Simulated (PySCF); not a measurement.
These 3 structures share the formula C9H8S. Computed with PBE0-D3(BJ)/def2-SVP geometry optimisation, gas phase in PySCF 2.14.0. One conformer each; no zero-point energy, no entropy. No frequencies were run at this level. Point groups hold within 0.08 Å.

Problem. Rank from lowest to highest electronic energy at this level (kJ/mol).
A. `[CH3:1][C:2]#[C:3][c:4]1[cH:5][cH:6][cH:7][cH:8][c:9]1[SH:10]` with C8–C9–S10–H 180°
B. `[CH:1]#[C:2][c:3]1[cH:4][cH:5][c:6]([S:7][CH3:8])[cH:9][cH:10]1` with C5–C6–S7–C8 180°
C. 6-methylbenzo[b]thiophene (`Cc1ccc2ccsc2c1`)

Solution. C (0.0), A (190.1), B (234.2).

As drawn, the highest has a C≡C bond, which the lowest lacks.

| SMILES | E (Eh) | E rel (kJ/mol) | dipole (D) | point group | A, B, C (MHz) |
| --- | --- | --- | --- | --- | --- |
| Cc1ccc2ccsc2c1 | -745.07275 | 0.0 | 0.63 | – | 2667, 880.2, 664.6 |
| CC#Cc1ccccc1S | -745.00033 | 190.1 | 1.68 | near Cs | 1735, 818.5, 558.1 |
| C#Cc1ccc(SC)cc1 | -744.98356 | 234.2 | 1.72 | Cs | 4099, 559.4, 493.8 |

Timing: 3 timed runs behind this (PBE0-D3(BJ)/def2-SVP geometry optimisation; inputs of 18 atoms) needed 89 s to 3.3 min of wall time each, on one thread of Arm Neoverse N1 (where recorded). Some hosts were shared, so the times are rough.
